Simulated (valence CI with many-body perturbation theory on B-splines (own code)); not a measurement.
**Forbidden lines of Lr XCIX**

Computed by relativistic CI+MBPT: three valence electrons over a frozen Dirac-Fock core [He], a basis of 11 s, 11 p, 10 d, 8 f, 5 g, 2 h functions for each j, with the one-electron correlation potential Σ1 (screened to all orders), the two-electron term Σ2, the three-electron term Σ3, Breit, model QED; selected single and double excitations, second order for the rest, scaled by the run's own slope (own B-spline code, finite nucleus).

No measured spectrum was set against this ion. As an estimate, large intervals hold to a few tenths of a per cent, small ones and those within an open d or f shell to about a per cent.

Lines 51 to 100 of 108 in falling wavelength, among levels below 38074 eV, chosen from the decays that carry over 1 % of a level's rate. Wavelengths and rates use the calculated energies. Electric multipoles are in the length gauge with retardation, E1 and E2 with the static RPA response of the core. S is in atomic units (e²a₀⁴ for E2 and M2, e²a₀⁶ for E3), for M1 in squared Bohr magnetons. Weak lines are less certain than strong ones. Lines between different terms over intervals too small for the method are left out, as are lines whose strength nearly cancels. The highest levels of a list are the least certain.

Levels are named by their leading jj configuration (3d3/2^4 stands for four electrons in 3d with j = 3/2), which in mixed levels can hold well under half, so a name can repeat and another be missing. Letters in brackets count levels of one name in rising energy.

| λ vac (Å) | Upper | Lower | Type | A (s⁻¹) | S (a.u.) |
| --- | --- | --- | --- | --- | --- |
| 0.4590 | (2p1/2 2p3/2 3d3/2) J=5/2 [a] | (2s 2p1/2 2p3/2) J=1/2 | E2 | 2.98e+13 | 3.25e-06 |
| 0.4589 | (2s 2p1/2 3d3/2) J=3/2 [a] | (2s^2 2p1/2) J=1/2 | E2 | 2.72e+13 | 1.98e-06 |
| 0.4587 | (2p1/2 2p3/2 3d3/2) J=7/2 | (2s 2p1/2 2p3/2) J=3/2 [b] | E2 | 5.92e+13 | 8.58e-06 |
| 0.4583 | (2s 2p1/2 3d3/2) J=5/2 | (2s^2 2p1/2) J=1/2 | E2 | 8.26e+13 | 8.94e-06 |
| 0.4579 | (2p1/2^2 3d3/2) J=3/2 | (2s 2p1/2^2) J=1/2 | E2 | 1.10e+14 | 7.91e-06 |
| 0.4578 | (2s 2p3/2 3d3/2) J=7/2 | (2s^2 2p3/2) J=3/2 | E2 | 7.94e+13 | 1.14e-05 |
| 0.4568 | (2s 2p3/2 3d5/2) J=9/2 | (2s 2p1/2 2p3/2) J=5/2 | M2 | 8.74e+11 | 1.55e-07 |
| 0.4568 | (2s 2p3/2 3d5/2) J=9/2 | (2s 2p1/2 2p3/2) J=5/2 | E3 | 1.23e+11 | 1.62e-08 |
| 0.4567 | (2p1/2 2p3/2 3d3/2) J=5/2 [a] | (2s 2p1/2 2p3/2) J=5/2 | E2 | 3.29e+13 | 3.51e-06 |
| 0.4565 | (2p1/2 2p3/2 3d3/2) J=7/2 | (2s 2p1/2 2p3/2) J=5/2 | E2 | 4.26e+13 | 6.02e-06 |
| 0.4561 | (2s 2p3/2 3d5/2) J=9/2 | (2s 2p1/2 2p3/2) J=3/2 [a] | E3 | 2.61e+11 | 3.41e-08 |
| 0.4560 | (2p1/2 2p3/2 3d3/2) J=5/2 [a] | (2s 2p1/2 2p3/2) J=3/2 [a] | E2 | 4.15e+13 | 4.39e-06 |
| 0.4560 | (2p1/2 2p3/2 3d3/2) J=3/2 [a] | (2s 2p1/2 2p3/2) J=3/2 [a] | E2 | 7.93e+13 | 5.58e-06 |
| 0.4558 | (2p1/2 2p3/2 3d3/2) J=7/2 | (2s 2p1/2 2p3/2) J=3/2 [a] | E2 | 9.06e+12 | 1.27e-06 |
| 0.4557 | (2p1/2 2p3/2 3d3/2) J=1/2 [a] | (2s 2p1/2 2p3/2) J=3/2 [a] | E2 | 9.93e+13 | 3.49e-06 |
| 0.4557 | (2p1/2 2p3/2 3d3/2) J=1/2 [b] | (2s 2p1/2 2p3/2) J=5/2 | E2 | 1.07e+14 | 3.74e-06 |
| 0.4509 | (2p1/2^2 3p3/2) J=3/2 | (2s^2 2p1/2) J=1/2 | E2 | 1.58e+13 | 1.05e-06 |
| 0.4499 | (2s 2p1/2 3d5/2) J=5/2 [b] | (2s^2 2p1/2) J=1/2 | E2 | 1.14e+14 | 1.13e-05 |
| 0.4498 | (2s 2p3/2 3d5/2) J=5/2 [a] | (2s^2 2p3/2) J=3/2 | E2 | 6.54e+13 | 6.45e-06 |
| 0.4498 | (2p1/2^2 3d5/2) J=5/2 | (2s 2p1/2^2) J=1/2 | E2 | 1.10e+14 | 1.09e-05 |
| 0.4498 | (2p1/2 2p3/2 3d5/2) J=1/2 | (2s 2p1/2 2p3/2) J=3/2 [b] | E2 | 9.54e+13 | 3.14e-06 |
| 0.4497 | (2s 2p1/2 3d5/2) J=3/2 | (2s^2 2p1/2) J=1/2 | E2 | 1.25e+14 | 8.23e-06 |
| 0.4495 | (2s 2p3/2 3d5/2) J=3/2 [a] | (2s^2 2p3/2) J=3/2 | E2 | 1.34e+14 | 8.78e-06 |
| 0.4490 | (2s 2p3/2 3d5/2) J=1/2 | (2s^2 2p3/2) J=3/2 | E2 | 1.34e+14 | 4.36e-06 |
| 0.4489 | (2p1/2 2p3/2 3d5/2) J=7/2 [a] | (2s 2p1/2 2p3/2) J=5/2 | E2 | 7.26e+12 | 9.46e-07 |
| 0.4487 | (2p1/2 2p3/2 3d5/2) J=9/2 | (2s 2p1/2 2p3/2) J=5/2 | E2 | 1.13e+14 | 1.83e-05 |
| 0.4483 | (2p1/2 2p3/2 3d5/2) J=7/2 [a] | (2s 2p1/2 2p3/2) J=3/2 [a] | E2 | 1.02e+14 | 1.32e-05 |
| 0.4477 | (2s 2p3/2 3d5/2) J=7/2 [b] | (2s^2 2p3/2) J=3/2 | E2 | 8.08e+13 | 1.04e-05 |
| 0.4214 | (2p1/2^2 5f5/2) J=5/2 | (2p1/2^2 2p3/2) J=3/2 | E2 | 8.28e+12 | 5.90e-07 |
| 0.4213 | (2s 2p1/2 5f7/2) J=7/2 [a] | (2s 2p1/2 2p3/2) J=3/2 [b] | E2 | 9.90e+12 | 9.38e-07 |
| 0.4209 | (2s^2 5p3/2) J=3/2 | (2s^2 2p3/2) J=3/2 | E2 | 2.15e+12 | 1.02e-07 |
| 0.4207 | (2s 2p1/2 5f7/2) J=5/2 | (2s 2p1/2 2p3/2) J=1/2 | E2 | 2.38e+13 | 1.68e-06 |
| 0.4207 | (2p1/2^2 5f7/2) J=7/2 | (2p1/2^2 2p3/2) J=3/2 | E2 | 3.49e+13 | 3.28e-06 |
| 0.4207 | (2s 2p1/2 5f7/2) J=7/2 [b] | (2s 2p1/2 2p3/2) J=3/2 [b] | E2 | 2.00e+13 | 1.89e-06 |
| 0.4207 | (2s 2p1/2 5f7/2) J=5/2 | (2s 2p1/2 2p3/2) J=3/2 [b] | E2 | 7.73e+12 | 5.46e-07 |
| 0.4191 | (2s^2 5f5/2) J=5/2 | (2s^2 2p3/2) J=3/2 | E2 | 8.17e+12 | 5.66e-07 |
| 0.4189 | (2s 2p1/2 5f7/2) J=7/2 [a] | (2s 2p1/2 2p3/2) J=3/2 [a] | E2 | 2.48e+13 | 2.28e-06 |
| 0.4189 | (2s 2p1/2 5f7/2) J=9/2 | (2s 2p1/2 2p3/2) J=5/2 | E2 | 3.43e+13 | 3.94e-06 |
| 0.4189 | (2s 2p1/2 5f7/2) J=7/2 [b] | (2s 2p1/2 2p3/2) J=5/2 | E2 | 7.72e+12 | 7.11e-07 |
| 0.4184 | (2s^2 5f7/2) J=7/2 | (2s^2 2p3/2) J=3/2 | E2 | 3.45e+13 | 3.16e-06 |
| 0.3714 | (2s 2p1/2 4p3/2) J=5/2 | (2s 2p1/2^2) J=1/2 | E2 | 5.61e+12 | 2.12e-07 |
| 0.3699 | (2s^2 4p3/2) J=3/2 | (2s^2 2p1/2) J=1/2 | E2 | 6.91e+12 | 1.71e-07 |
| 0.3692 | (2s 2p1/2 4f5/2) J=5/2 [a] | (2s 2p1/2^2) J=1/2 | E2 | 2.09e+13 | 7.69e-07 |
| 0.3687 | (2s 2p1/2 4f5/2) J=5/2 [b] | (2s 2p1/2^2) J=1/2 | E2 | 2.77e+13 | 1.01e-06 |
| 0.3687 | (2s 2p1/2 4f5/2) J=3/2 | (2s 2p1/2^2) J=1/2 | E2 | 4.84e+13 | 1.18e-06 |
| 0.3671 | (2s^2 4f5/2) J=5/2 | (2s^2 2p1/2) J=1/2 | E2 | 3.87e+13 | 1.38e-06 |
| 0.3658 | (2s 2p1/2 4d3/2) J=5/2 | (2s^2 2p1/2) J=1/2 | E2 | 1.90e+13 | 6.66e-07 |
| 0.3657 | (2p1/2^2 4d3/2) J=3/2 | (2s 2p1/2^2) J=1/2 | E2 | 2.37e+13 | 5.54e-07 |
| 0.3635 | (2s 2p1/2 4d5/2) J=3/2 | (2s^2 2p1/2) J=1/2 | E2 | 3.65e+13 | 8.28e-07 |
| 0.3634 | (2p1/2^2 4d5/2) J=5/2 | (2s 2p1/2^2) J=1/2 | E2 | 2.90e+13 | 9.85e-07 |

Cost: the calculation behind this needed 91 s on one thread of Arm Neoverse V1. The host was shared, so the time is rough.
